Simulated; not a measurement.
Ac I, 89 electrons, occupied as [Rn] 6d1 7s1 7p1 (not the ground configuration). Method: scalar-relativistic Kohn-Sham, PBE, spin-polarised, spherical densities, finite nucleus; open shells are filled with parallel spins first (spin-orbit coupling, left out, can overturn this in heavy ions); Fermi nuclear charge, rms radius 5.6697 fm; computed with a radial shooting solver on a logarithmic mesh with Libxc functionals.

Normalised radial functions P(r) = r R(r), r in bohr:

```
   r/bohr * 6p down (the largest magnitude, 0.838, reaches the edge; | marks zero)
   0.0018                             *
 0.002498                             *
 0.003468                             *
 0.004853                             |*
 0.006736                             |*
 0.009352                             | *
  0.01309                             |  *
  0.01817                             |   *
  0.02522                             |    *
  0.03529                             |    *
  0.04899                             |  *
    0.068                            *|
  0.09516                       *     |
   0.1321                       *     |
   0.1834                             |*
   0.2566                             |        *
   0.3562                             |     *
   0.4945                     *       |
    0.692               *             |
   0.9606                             |*
    1.333                             |                    *
    1.866                             |                          *
     2.59                             |                 *
    3.596                             |      *
    5.032                             |*
    6.985                             *
    9.697                             *
    13.57                             *
    18.84                             *
```

6p down: eigenvalue -20.951 eV, 4 radial nodes at r = 0.0622, 0.177, 0.411, 0.950 bohr, <r> = 1.96 bohr, 90 % of the charge inside 2.83 bohr.

Timing: the calculation behind this took 0.32 s of wall time on one thread (processor not recorded).
